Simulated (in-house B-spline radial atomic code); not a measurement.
Radial electron density of Md II (Md+), [Rn] 5f13 7d1. All numbers are computed (Dirac-Kohn-Sham LDA VWN5, spherical fractional occupations; Fermi nucleus of rms radius 5.89206 fm, inside a hard spherical wall at 2.84 bohr) with an all-electron radial atomic-structure program (B-spline basis), not measured.

Columns: r (bohr), 4πr²n(r) (electrons per bohr), bar.

```
0.000198    4.451 #
0.000243    6.027 #
0.000298    8.073 ##
0.000365     10.7 ##
0.000447    14.06 ###
0.000548    18.37 ####
0.000672    23.84 #####
0.000824    30.68 #######
 0.00101    39.13 #########
 0.00124    49.51 ###########
 0.00152    61.81 ##############
 0.00186    75.99 #################
 0.00228    92.09 ####################
  0.0028    109.6 ########################
 0.00343    127.2 ############################
  0.0042    143.4 ################################
 0.00515    156.7 ###################################
 0.00631    164.7 #####################################
 0.00774    166.2 #####################################
 0.00948    161.2 ####################################
  0.0116    152.5 ##################################
  0.0143    144.8 ################################
  0.0175    145.1 ################################
  0.0214    156.9 ###################################
  0.0263    177.9 #######################################
  0.0322      196 ###########################################
  0.0395    198.5 ############################################
  0.0484    182.8 #########################################
  0.0593    165.4 #####################################
  0.0727    168.1 #####################################
  0.0891    189.6 ##########################################
   0.109    197.3 ############################################
   0.134    168.8 #####################################
   0.164    134.7 ##############################
   0.201    134.6 ##############################
   0.247    149.3 #################################
   0.302    130.1 #############################
   0.371    84.12 ###################
   0.454    57.22 #############
   0.557    53.72 ############
   0.683    48.99 ###########
   0.837    36.95 ########
    1.03    26.17 ######
    1.26    18.96 ####
    1.54    12.07 ###
    1.89    6.116 #
    2.32    2.599 #
    2.81  0.01226
```

On this grid the curve has 4 maxima, near 0.00774, 0.0395, 0.109, 0.247 bohr.

The 5f7/2 radial function P(r) = rR(r), positive near the nucleus, with its small component Q(r) (sign convention: Q ≈ (P' + κP/r)/2c):

```csv
r (bohr),P,Q
0.0175,0.001572,-0.0001371
0.0263,0.00637,-0.0005425
0.0395,0.02345,-0.001936
0.0593,0.0754,-0.005989
0.0891,0.2008,-0.01525
0.134,0.4074,-0.02962
0.201,0.5433,-0.03939
0.302,0.2953,-0.02935
0.454,-0.3927,-0.002307
0.683,-0.9673,0.01681
1.03,-0.9557,0.01577
1.54,-0.6134,0.008037
2.32,-0.2236,0.003007
```

Run time: the run behind this took 1.1 s of wall time on one thread (processor not recorded).
